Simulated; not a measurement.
Two structures of C$_{2}$H$_{7}$BO, singlet, reached by relaxing down either side of one saddle point (PBE0-D4/def2-TZVP). Energies are electronic, without zero-point energy. Program: an electronic-structure code. Basis: def2-TZVPP and def2-QZVPP. Cores are frozen in the correlated methods. Extrapolation: Hartree–Fock as exp(−7.88 √X), correlation as X^−2.97. First:

```xyz
11
angstrom
B 0.1986 -0.4741 -0.5520
C 1.0374 0.8519 -0.8379
H -0.3315 -0.9690 -1.5227
H 0.7143 -1.2898 0.1921
O -1.1146 0.0096 0.2977
C -1.3604 -0.4213 1.4045
H 0.4787 1.6013 -1.4071
H 1.4176 1.3317 0.0707
H 1.9112 0.5844 -1.4413
H -2.2581 -0.0702 1.9231
H -0.6932 -1.1545 1.8729
```

Second:

```csv
atom,x (Å),y (Å),z (Å)
B1,-0.4523,-1.6530,-0.9678
C2,0.6047,1.3534,0.2821
H3,-0.8968,-2.0506,-2.0055
H4,0.2534,-2.3258,-0.2614
O5,-0.7725,-0.4044,-0.6075
C6,-0.2954,0.1840,0.5952
H7,0.0815,2.0885,-0.3323
H8,0.9234,1.8404,1.2066
H9,1.4955,1.0249,-0.2578
H10,-1.1721,0.5140,1.1594
H11,0.2304,-0.5716,1.1891
```

**Question.** Which bonds change from the first to the second?

**Answer.** CH₅B ([BH2][CH3]) + CH₂O ([CH2][O]) → C₂H₇BO ([BH2][O][CH2][CH3]); bonds formed: C2–C6; dative contacts that become bonds: B1–O5; bonds broken: B1–C2.

**Question.** Give the saddle point's structure and its height above each. (Judge from chemistry; the value comes from the calculation.)

**Answer.** Computed: 23.02 kcal/mol above the first and 64.39 kcal/mol above the second (CCSD(T) at an estimated basis limit (MP2 extrapolated from triple and quadruple zeta, plus CCSD(T) − MP2 in triple zeta)).
```json
{"atom": "B1", "x (Å)": "0.0449", "y (Å)": "-0.7601", "z (Å)": "-0.5862"}
{"atom": "C2", "x (Å)": "0.6999", "y (Å)": "0.7690", "z (Å)": "-0.3443"}
{"atom": "H3", "x (Å)": "-0.3587", "y (Å)": "-0.7568", "z (Å)": "-1.7137"}
{"atom": "H4", "x (Å)": "0.7541", "y (Å)": "-1.6461", "z (Å)": "-0.1986"}
{"atom": "O5", "x (Å)": "-1.4475", "y (Å)": "-1.0034", "z (Å)": "0.1798"}
{"atom": "C6", "x (Å)": "-0.9216", "y (Å)": "-0.1876", "z (Å)": "0.9687"}
{"atom": "H7", "x (Å)": "0.0981", "y (Å)": "1.5864", "z (Å)": "-0.7433"}
{"atom": "H8", "x (Å)": "1.1017", "y (Å)": "1.0576", "z (Å)": "0.6290"}
{"atom": "H9", "x (Å)": "1.5658", "y (Å)": "0.6452", "z (Å)": "-1.0033"}
{"atom": "H10", "x (Å)": "-1.3234", "y (Å)": "0.8261", "z (Å)": "1.0762"}
{"atom": "H11", "x (Å)": "-0.2131", "y (Å)": "-0.5303", "z (Å)": "1.7358"}
```

T1 diagnostic: at most 0.016.

Labels in which every atom is bracketed show which atoms are joined, not bond orders.

For scale, one of the runs: CCSD(T)/def2-TZVPP, 222 basis functions, launched by `dft run in.yaml --threads 4 --pin off --events-out ev --progress --plain --max-ram 9574MiB`. The run took 70 s on 4 CPU threads of an Arm Neoverse V1 (shared host), with 3.7 GiB of host memory at its peak.
